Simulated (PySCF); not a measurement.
Stepwise substitution at one centre (In N(CH3)2-I). Gas-phase values, no solvent. One relaxed conformer stands for each flexible species; it need not be the lowest. Strings in code marks are SMILES.

Method: ωB97X-D3(BJ)/def2-TZVP // PBE0-D3(BJ)/def2-SVP (PySCF 2.14.0). All candidates: neutral, multiplicity 1. Excitations are Tamm–Dancoff values on a coarser integration grid. The basis has no diffuse functions, so Rydberg states are missing or too high.

```json
{
 "T1 excitation (TDA)": "3.98 eV",
 "HOMO": "-8.03 eV",
 "S1 excitation (TDA)": "4.38 eV"
}
```

Name which member has these values.
A) `C[N](C)[In]([I])[I]` (C–N–In–I torsion 180°)
B) `C[N](C)[In]([N](C)C)[N](C)C`
C) `C[N](C)[In]([I])[N](C)C` (C–N–In–I torsion -178°, I–In–N–C torsion 2°)
D) `[I][In]([I])[I]`

B, `C[N](C)[In]([N](C)C)[N](C)C`. The others give `[I][In]([I])[I]`: 3.91 eV, -10.14 eV, 4.26 eV; `C[N](C)[In]([I])[N](C)C` (C–N–In–I torsion -178°, I–In–N–C torsion 2°): 3.63 eV, -8.34 eV, 4.01 eV; `C[N](C)[In]([I])[I]` (C–N–In–I torsion 180°): 3.49 eV, -8.86 eV, 3.87 eV
